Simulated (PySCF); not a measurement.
Species: C5H7FSe.
Geometry (GFN2-xTB, Å), atoms numbered from 1 in this order:
```xyz
14
C5H7FSe angstrom
C     -2.173   -1.532    0.104
C     -1.746   -0.405   -0.451
C     -0.422    0.174   -0.261
C     -0.149    1.326   -0.878
F      1.019    1.987   -0.798
Se     0.770   -0.814    0.876
C      2.435    0.197    0.826
H     -3.165   -1.908   -0.073
H     -1.541   -2.115    0.757
H     -2.399    0.163   -1.102
H     -0.853    1.846   -1.513
H      3.135   -0.368    1.438
H      2.288    1.186    1.248
H      2.802    0.262   -0.194
```

The closed-shell SCF was solved with PySCF and density fitting under several settings on one GFN2-xTB geometry (grid level 2 and gas phase unless stated).

```tsv
settings	basis functions	SCF cycles	E (Eh)	HOMO (eV)	LUMO (eV)	dipole (D)
PBE0/pcSseg-1	178	12	-2695.1786	-6.06	-0.78	0.57
PBE0/def2-SVPD	220	12	-2694.9743	-6.12	-0.87	0.55
PBE0/def2-SVPD, start guess vsap	220	14	-2694.9743	-6.12	-0.87	0.55
LC-wPBE/def2-SVPD, grid level 4, fitting basis def2-universal-jkfit	220	12	-2695.0697	-8.62	1.30	0.65
HF/def2-SVPD, grid level 3	220	11	-2692.1281	-8.42	2.08	0.76
HF/cc-pVDZ, grid level 4, start guess vsap	146	12	-2692.6203	-8.27	3.25	0.79
```

Task: Estimate the rows for these settings: (1) PBE0/6-31G; (2) BP86/6-311G**, IEF-PCM cyclohexane.

Result: 
```csv
settings,basis functions,SCF cycles,E (Eh),HOMO (eV),LUMO (eV),dipole (D)
PBE0/6-31G,95,12,-2695.0285,-5.93,-0.52,0.79
"BP86/6-311G**, IEF-PCM cyclohexane",194,14,-2696.4000,-5.06,-1.66,0.81
```

Task: Over all rows, what range does the HOMO–LUMO gap span?

Result: From 3.40 eV (BP86/6-311G**, IEF-PCM cyclohexane) to 11.52 eV (HF/cc-pVDZ, grid level 4, start guess vsap). The functional of the narrowest has no exact exchange, that of the widest 100 % exact exchange.

Task: Compare two rows with the functional PBE0: PBE0/pcSseg-1 and PBE0/def2-SVPD. Which energy is lower, and by how much?

Result: PBE0/pcSseg-1 (178 functions) lies 0.2043 Eh or 128 kcal/mol below PBE0/def2-SVPD (220 functions). The smaller set gives the lower energy; the two sets aren't nested, so the variational bound doesn't order them by size.

Cycle counts include a coarse-grid stage where the run had one. All basis functions are spherical, in the Pople sets too. Geometry: GFN2-xTB, one conformer.

Wall times with 14 atoms in the input: TDDFT HF/cc-pVDZ, 7.8 s; PBE0/6-31G NMR shielding, 11 s; PBE0/pcSseg-1 NMR shielding, 23 s; TDDFT HF/def2-SVPD, 23 s; BP86/6-311G** NMR shielding, 24 s; TDDFT PBE0/def2-SVPD (2 runs), 36 to 39 s each; TDDFT LC-wPBE/def2-SVPD, 76 s. They ran on one thread of Arm Neoverse V1. The times give a sense of scale, and aren't a controlled comparison. The hosts were shared, so the times are rough.
